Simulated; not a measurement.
Reactions of C$_{3}$H$_{7}$BOS, SMILES `CBCC(O)=S`.

Isolated molecules relaxed with PBE0-D4/def2-TZVP; ΔE leaves out vibrations. CCSD(T)/CBS adds triple-zeta CCSD(T) − MP2 to the extrapolated MP2 energy (def2 sets, frozen cores). This one scheme is used for every species. Functionals use def2-TZVPP. B3LYP here is the variant with VWN-RPA as its local correlation; programs differ in this. def2 core potentials past Kr. For I outer-core shells are correlated without core-valence functions, which leaves a few kJ/mol of doubt a bond. Each species was taken in one conformer, which may not be the lowest.

| reaction | CCSD(T)/CBS(def2) (kJ/mol) |
| --- | --- |
| `CBCC(O)=S` + `BS[SiH3]` → `CBS[SiH3]` + `BCC(O)=S` | 6 |
| `CBCC(O)=S` + `CN[Si](O)(F)Cl` → `CN[Si](F)(Cl)OC` + `BCC(O)=S` | ? |
| `CBCC(O)=S` + NH₃ → `BCC(O)=S` + CH₃NH₂ | 100 |
| `CBCC(O)=S` + `NCS` → `CBSCN` + `CC(O)=S` | -130 |
| `CBCC(O)=S` + H₂ → `OC=S` + `CBC` | -32 |
| `CBCC(O)=S` + `B[SiH2]N` → `CB[SiH2]N` + `BCC(O)=S` | 6 |
| `CBCC(O)=S` + H₂O → `CBCO` + `OC=S` | 93 |
| `CBCC(O)=S` + `[OH][AlH][SH]` → `C[O][AlH][SH]` + `BCC(O)=S` | 116 |
| `CBCC(O)=S` + `O[SiH2]I` → `CB[SiH](O)I` + `CC(O)=S` | ? |
| `CBCC(O)=S` + NH₃ → `NC(O)=S` + `CBC` | ? |

(1) Fill in the missing values. (Best estimate.)

Largest T1 diagnostic: 0.018, for `OC=S`.

Results:

(1) The calculation gave: `CBCC(O)=S` + `CN[Si](O)(F)Cl` → `CN[Si](F)(Cl)OC` + `BCC(O)=S`: +111.4 kJ/mol; `CBCC(O)=S` + `O[SiH2]I` → `CB[SiH](O)I` + `CC(O)=S`: -5.2 kJ/mol; `CBCC(O)=S` + NH₃ → `NC(O)=S` + `CBC`: -48.4 kJ/mol.

Wall-clock times of runs on species here (2 to 14 atoms): PBE0-D4/def2-TZVPP single point (23 runs), 0.05 to 14 s each on 2 to 4 threads, plus one NVIDIA H100 GPU for one of the runs; PBE0-D4/def2-TZVP vibrational analysis (17 runs), 0.15 s to 3.4 min each on 2 threads. They ran on various AMD EPYC, Arm Neoverse and Intel Xeon processors (where recorded). Some hosts and some GPUs were shared, and the program was a development build.
